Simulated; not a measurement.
Ac I, configuration [Hg] 6p5.5 6d1 7s2 7d0.5 (fractional occupations, a model configuration).

Method: Dirac Kohn-Sham, LDA (Slater exchange, Perdew-Wang correlation), spin-unpolarised, spherical densities, finite nucleus; open shells are shared between the two j in proportion to 2j + 1; Fermi nuclear charge, rms radius 5.6697 fm; computed with a radial shooting solver on a logarithmic mesh with Libxc functionals.

Energy parts (hartree):
part                       energy
total                 -25759.9273
kinetic                30975.6895
electron-nucleus      -65972.5085
Hartree                 9673.8456
exchange-correlation    -436.9540

Orbitals (lengths in bohr, moments of r in powers of bohr; r(max) is where P^2 peaks):
orbital     occ.  eigenvalue (hartree)       <r^4>    r(max)
1s1/2          2             -3920.465   2.342e-07  0.008624
2s1/2          2             -723.2303  0.00003230   0.05108
2p1/2          2             -697.4175  0.00001861   0.03672
2p3/2          4             -578.1255  0.00003337   0.04528
3s1/2          2             -180.4112    0.001153    0.1440
3p1/2          2             -168.5251   0.0009816    0.1334
3p3/2          4             -141.2924    0.001504    0.1505
3d3/2          4             -121.9396   0.0009608    0.1160
3d5/2          6             -116.3155    0.001088    0.1206
4s1/2          2             -44.88600     0.02392    0.3211
4p1/2          2             -39.56318     0.02454    0.3172
4p3/2          4             -32.57747     0.03643    0.3510
4d3/2          4             -23.95046     0.03918    0.3394
4d5/2          6             -22.65475     0.04380    0.3492
4f5/2          6             -11.33727     0.05060    0.2995
4f7/2          8             -11.01087     0.05348    0.3039
5s1/2          2              -9.74504      0.4601    0.6748
5p1/2          2              -7.73173      0.5658    0.6970
5p3/2          4              -6.15337      0.8531    0.7698
5d3/2          4              -3.20673       1.574    0.8441
5d5/2          6              -2.97836       1.784    0.8690
6s1/2          2              -1.61664       11.55     1.460
6p1/2    1.83333              -1.05086       19.25     1.603
6p3/2    3.66667              -0.79449       31.72     1.796
7s1/2          2              -0.21620       499.5     3.576
6d3/2        0.4              -0.18120       222.7     2.495
6d5/2        0.6              -0.16368       269.1     2.602
7d3/2        0.2              -0.01691       88360     13.35
7d5/2        0.3              -0.01646       94640     13.67

The highest occupied level is 7d5/2 at -0.448 eV. The electron density at the nucleus is 4.825e+06 e/bohr^3. The density falls to 0.001 e/bohr^3 at r = 5.36 bohr. Summed over all electrons, <r^2> = 223.6 bohr^2, which gives a Langevin (diamagnetic) susceptibility term of -177 x 10^-6 cm^3/mol.

Timing: the calculation behind this needed 0.25 s (wall time) on one thread (processor not recorded).
